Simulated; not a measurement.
Ionisation of neutral protactinium, [Rn] 5f2 6d1 7s2, to [Rn] 5f2 7s2 as the strength of local exchange is varied. All-electron calculation, Dirac Kohn-Sham, Slater X-alpha exchange (alpha = 2/3 is LDA exchange), no correlation, spin-unpolarised, spherical densities, finite nucleus; open shells fill j = l - 1/2 first; Fermi nuclear charge, rms radius 5.6995 fm. Program: a radial shooting solver on a logarithmic mesh with Libxc functionals.

| alpha | E(Pa) (hartree) | exchange (hartree) | IE (eV) | -e of the level emptied (eV) | <r> of it (bohr) |
|---|---|---|---|---|---|
| 0.569 | -27197.9146 | -379.1566 | 4.098 | 1.257 (6d3/2) | 3.517 |
| 0.667 | -27263.2980 | -445.5538 | 4.777 | 1.772 (6d3/2) | 3.345 |
| 0.722 | -27300.0630 | -482.9559 | 5.185 | 2.098 (6d3/2) | 3.258 |
| 0.835 | -27375.7566 | -560.1127 | 6.082 | 2.837 (6d3/2) | 3.098 |
| 0.952 | -27454.3531 | -640.4438 | 7.085 | 3.690 (6d3/2) | 2.956 |
| 1.013 | -27495.4207 | -682.5043 | 7.636 | 4.167 (6d3/2) | 2.890 |

NIST Atomic Spectra Database: 5.9 +/- 0.12 eV (semi-empirical). The Delta-SCF value meets it near alpha = 0.81. Spin polarisation and multiplet splitting are left out, so open shells lie too high by an amount that depends on their filling.

Beside tabulated values, note that spin-unpolarised runs miss the spin-polarisation part of the exchange energy of open shells.

Time and hardware: 12 timed runs behind this needed 0.18 to 0.37 s of wall time each (median 0.19 s), on one thread (processor not recorded).
